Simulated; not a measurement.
Reactions of `[OH][GaH][SeH]`.

Computed with an electronic-structure code on PBE0-D4/def2-TZVP structures; ΔE is electronic, products minus reactants. CCSD(T)/CBS adds triple-zeta CCSD(T) − MP2 to the extrapolated MP2 energy (def2 sets, frozen cores). This one scheme is used for every species. Functionals use def2-TZVPP. For Ga, Se outer-core shells are correlated without core-valence functions, which leaves a few kJ/mol of doubt a bond. Scalar relativity is left out up to krypton. Each species was taken in one conformer, which may not be the lowest. Close contacts that the SMILES don't draw, and that count in the energies: Se···Al 2.75 Å in `[AlH2][BH]C[SeH]`.

| reaction | CCSD/CBS(def2) (kJ/mol) | B2PLYP (kJ/mol) |
| --- | --- | --- |
| `[OH][GaH][SeH]` + CH₃OH → `C[O][GaH][OH]` + H₂Se | 48 | 44 |
| `[OH][GaH][SeH]` + `CCl` → `Cl[CH2][GaH][SeH]` + H₂O | 72 | 83 |
| `[OH][GaH][SeH]` + `COCO` → `C[O][GaH][SeH]` + `OCO` | 16 | 16 |
| `[OH][GaH][SeH]` + `C[Si](F)(F)Cl` → `C[Si](F)(Cl)[SeH]` + `[OH][GaH][F]` | 113 | 110 |
| `[OH][GaH][SeH]` + CH₃OH → `C[O][GaH][SeH]` + H₂O | 1 | 4 |
| `[OH][GaH][SeH]` + `C#CO` → `OC#C[SeH]` + `[OH][GaH2]` | 156 | 147 |
| `[OH][GaH][SeH]` + NH₃ → `[NH2][GaH][OH]` + H₂Se | 64 | 65 |
| `[OH][GaH][SeH]` + `C[BH][AlH2]` → `[AlH2][BH]C[SeH]` + `[OH][GaH2]` | 135 | 139 |
| `[OH][GaH][SeH]` + `OPO` → `OP(O)[SeH]` + `[OH][GaH2]` | 87 | 82 |
| `[OH][GaH][SeH]` + ethane → `C[CH2][GaH][SeH]` + H₂O | 71 | 85 |

(1) Give the CCSD(T)/CBS values in the same order. (Estimate.)

Largest T1 diagnostic: 0.015, for `[OH][GaH2]`.

Results:

(1) The calculation gave: 47, 70, 17, 111, 0, 154, 65, 131, 83, 69 kJ/mol.

Wall times of runs on species here (3 to 11 atoms): PBE0-D4/def2-TZVPP single point (24 runs), 0.2 to 7.5 s each on 2 to 4 threads; PBE0-D4/def2-TZVP vibrational analysis (19 runs), 0.8 s to 5.4 min each on 2 to 4 threads, plus one NVIDIA H100 GPU for one of the runs. They ran on various AMD EPYC, Arm Neoverse and Intel Xeon processors (where recorded). Some hosts and some GPUs were shared, and the program was a development build.
